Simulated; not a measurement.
Species: Mn21+. Configuration: [He] 2s2 (the NIST ground configuration).

Calculated with a radial shooting solver on a logarithmic mesh with Libxc functionals: Dirac Kohn-Sham, BLYP, spin-unpolarised, spherical densities, finite nucleus; Fermi nuclear charge, rms radius 3.7057 fm.

Energy parts (hartree):
| part | energy |
|---|---|
| total | -749.35191 |
| kinetic | 762.32973 |
| electron-nucleus | -1549.68424 |
| Hartree | 58.28698 |
| exchange-correlation | -20.28438 |

Orbitals (lengths in bohr, moments of r in powers of bohr; r(90%) holds 90 % of the orbital's charge):
orbital,occ.,eigenvalue (hartree),r(90%),<r^2>,<r^4>,small-component weight
1s1/2,2,-284.0215,0.108,0.004908,0.00006138,8.15e-03
2s1/2,2,-64.27460,0.386,0.07460,0.009237,1.83e-03
2p1/2,0,-62.28474,0.346,0.05571,0.005910,1.79e-03
2p3/2,0,-61.76967,0.349,0.05681,0.006116,1.78e-03
3s1/2,0,-27.51823,0.855,0.4001,0.2286,7.30e-04
3d3/2,0,-26.01681,0.731,0.2662,0.1150,7.08e-04
3d5/2,0,-25.97713,0.732,0.2674,0.1158,7.07e-04

The highest occupied level is 2s1/2 at -1749.0 eV. The density falls to 0.001 e/bohr^3 at r = 0.77 bohr. Summed over all electrons, <r^2> = 0.1590 bohr^2, which gives a Langevin (diamagnetic) susceptibility term of -0.126 x 10^-6 cm^3/mol.

The calculation behind this took 0.02 s of wall time on one thread (processor not recorded).
